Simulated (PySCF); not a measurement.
F2H3InO2, neutral, multiplicity 1. Atoms are numbered in the order given.

```xyz
8

In     0.1418    -0.0842    -0.1553
F      0.6797     1.6498     0.6726
F      1.2097    -1.6308     0.3972
O     -1.0321    -0.0145    -1.7697
H     -0.9162    -0.8011    -2.3220
O     -1.4391     0.3784     1.4644
H     -2.3034     0.6262     1.1002
H     -0.9615     1.2185     1.6443
```

Coordinates come from a B3LYP-D3(BJ)/def2-SVP optimisation. The def2 effective core potentials stand for the cores of In; spin–orbit coupling is left out. One conformer was computed; it need not be the lowest.

All values below come from PySCF with PBE/def2-TZVP.

Isolated molecule, no solvent.

total energy: -541.98958 hartree
highest occupied level: -7.29 eV
lowest empty level: -3.13 eV
orbital gap: 4.15 eV
dipole moment: 3.27 D
quadrupole, principal values (traceless, Buckingham form, about the centre of nuclear charge): -12.79, -1.44, 14.24 D·Å
mean static polarisability: 44.0 bohr³ (6.52 Å³)
polarisability, principal values: 37.6, 45.8, 48.6 bohr³
